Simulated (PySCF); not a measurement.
**NMR parameters of Zr(C5H4COOH)Cl3**

Zr(C5H4COOH)Cl3, C6H5Cl3O2Zr, point group C1.

Bonds: Zr1-C2, Zr1-C6, Zr1-C7, Zr1-C8, Zr1-C9, Zr1-Cl15, Zr1-Cl16, Zr1-Cl17, C2-C3, C2-C6, C2-C9, C3-O4, C3-O5, C6-C7, C7-C8, C8-C9. O5 carries H10; C6 carries H11; C7 carries H12; C8 carries H13; C9 carries H14.

GIAO calculations in PySCF on the PBE0-D3(BJ)/def2-SVP structure: isolated species, scalar relativity only through the core potential, equivalent atoms averaged; basis pcSseg-1 (def2-TZVP on Zr).

Q: Give the isotropic shieldings (ppm) with KT2, PBE0.

A: 
```csv
atoms,environment,KT2,PBE0
Cl15/Cl16/Cl17,chlorine bonded to Zr,416,453
O4,oxygen bonded to C,-68.2,-93.9
O5,"oxygen bonded to C, H",124.3,128.8
C3,"carbon bonded to C, 2 O",29.5,20.3
C6/C9,"carbon bonded to 2 C, Zr, H",68.7,59.7
C2,"carbon bonded to 3 C, Zr",69.4,62.3
C7/C8,"carbon bonded to 2 C, Zr, H",70.5,62.5
H11/H14,"hydrogen on a carbon bonded to 2 C, Zr",24.11,23.94
H12/H13,"hydrogen on a carbon bonded to 2 C, Zr",24.74,24.64
H10,hydrogen on an oxygen bonded to C,25.48,25.23
HOMO–LUMO gap (eV),–,3.75,5.72
```

Q: And the chemical shifts, against references computed in the same way?

A: 
| atoms | nucleus, reference | KT2 | PBE0 |
| --- | --- | --- | --- |
| Cl15/Cl16/Cl17 | ³⁵Cl, HCl | 527 | 490 |
| O4 | ¹⁷O, H2O | 398.9 | 428.5 |
| O5 | ¹⁷O, H2O | 206.3 | 205.8 |
| C3 | ¹³C, TMS | 153.7 | 164.1 |
| C6/C9 | ¹³C, TMS | 114.5 | 124.7 |
| C2 | ¹³C, TMS | 113.8 | 122.2 |
| C7/C8 | ¹³C, TMS | 112.7 | 121.9 |
| H11/H14 | ¹H, TMS | 7.06 | 7.33 |
| H12/H13 | ¹H, TMS | 6.44 | 6.63 |
| H10 | ¹H, TMS | 5.70 | 6.04 |

Q: Which part of the shielding of Cl15/Cl16/Cl17 depends on the functional?

A: Diamagnetic: KT2 1151, PBE0 1149 ppm; paramagnetic: KT2 -736, PBE0 -696 ppm. The diamagnetic part, set mainly by inner electrons, hardly moves; the paramagnetic part goes with low-lying magnetically allowed excitations and carries the spread.

Zr is described by an effective core potential, so it has no shielding of its own here; spin–orbit effects on the atoms bonded to it, which can be large, are absent, and the values of these neighbours are rough. The averaged Cl atoms aren't alike in the static structure (σ from 396 to 435 ppm); the average presumes fast exchange among these sites. Unscaled 17O shifts of doubly bonded oxygen tend to come out too high, by tens of ppm or more. Experimental scales use liquid or dissolved standards, which lie at an offset from isolated H2O (liquid H2O: subtract about 36 ppm).

Wall time of the runs with 17 atoms in the input: PBE0/pcSseg-1 Zr:def2-TZVP NMR shielding, 1.9 min; KT2/pcSseg-1 Zr:def2-TZVP NMR shielding, 2.1 min. They ran on one thread of Arm Neoverse V1. The times give a sense of scale, and aren't a controlled comparison. The hosts were shared with other jobs.
